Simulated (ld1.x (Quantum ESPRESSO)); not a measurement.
## LDA (PZ) RRKJ dataset for selenium, scalar-relativistic all-electron reference.

Input for ld1.x (Quantum ESPRESSO) 7.5:

```
&input
   title='Se', zed=34., rel=1, dft='PZ', iswitch=3,
   config='[Ar] 3d10 4s2 4p2 4d-2',
   nld=3, rlderiv=1.75, eminld=-5.0, emaxld=5.0, deld=0.02
 /
 &inputp
   pseudotype=2, tm=.false., lloc=2,
   nlcc=.true., rcore=1.25,
   file_pseudopw='Se.UPF', file_wfcaegen='ae.wfc', file_wfcncgen='nc.wfc', file_beta='beta', file_chi='chi'
 /
3
4S  1  0   2.00   0.00  1.60  1.60  0.0
4P  2  1   2.00   0.00  1.40  1.40  0.0
4D  3  2  -2.00   0.05  1.60  1.60  0.0
 &test
   configts(1)='4s2 4p2'
 /
```

Command:

```bash
ld1.x < Se.in > Se.out
```

The program printed (shortened: banner, matrices, multipoles, cross overlaps and the repeated all-electron block are left out):

```
[... start of the log left out ...]
     Exc  =    -167.852985 Ry,     -83.926493 Ha,   -2283.756205 eV

     normalization and overlap integrals

     s(1S/1S) =  1.000000  <r> =   0.0441  <r2> =    0.0026  r(max) =   0.0287
     s(2S/2S) =  1.000000  <r> =   0.1962  <r2> =    0.0454  r(max) =   0.1651
     s(2P/2P) =  1.000000  <r> =   0.1713  <r2> =    0.0359  r(max) =   0.1318
     s(3S/3S) =  1.000000  <r> =   0.5751  <r2> =    0.3809  r(max) =   0.5021
     s(3P/3P) =  1.000000  <r> =   0.5901  <r2> =    0.4087  r(max) =   0.5021
     s(3D/3D) =  1.000000  <r> =   0.6289  <r2> =    0.4940  r(max) =   0.4487
     s(4S/4S) =  1.000000  <r> =   1.6873  <r2> =    3.2358  r(max) =   1.4713
     s(4P/4P) =  1.000000  <r> =   1.9805  <r2> =    4.4933  r(max) =   1.6882

     ------------------------ End of All-electron run ------------------------

     --------------------- Generating NC pseudopotential ---------------------

      Generating local pot.: lloc=2, matching radius rcloc =   1.6000

      Computing core charge for nlcc:

       r > 1.25 : true rho core
       r < 1.25 : rho core = a sin(br)/r    a=   4.61  b=   2.17

      Integrated core pseudo-charge :   3.37

      Wfc   4S  rcut= 1.606  Estimated cut-off energy=       48.48 Ry
     l=   0 Node at 0.47172432
      This function has    1 nodes for 0 < r <    1.606

 %%%%%%%%%%%%%%%%%%%%%%%%%%%%%%%%%%%%%%%%%%%%%%%%%%%%%%%%%%%%%%%%%%%%%%%%%%%%%%
     Error in routine compute_phi (1):
     phi has nodes before r_c
 %%%%%%%%%%%%%%%%%%%%%%%%%%%%%%%%%%%%%%%%%%%%%%%%%%%%%%%%%%%%%%%%%%%%%%%%%%%%%%

     stopping ...
```

The run stopped because the RRKJ expansion in Bessel functions gave a pseudo-wave with a node inside its radius.

The run took about 0.1 s on one core of a shared server CPU.
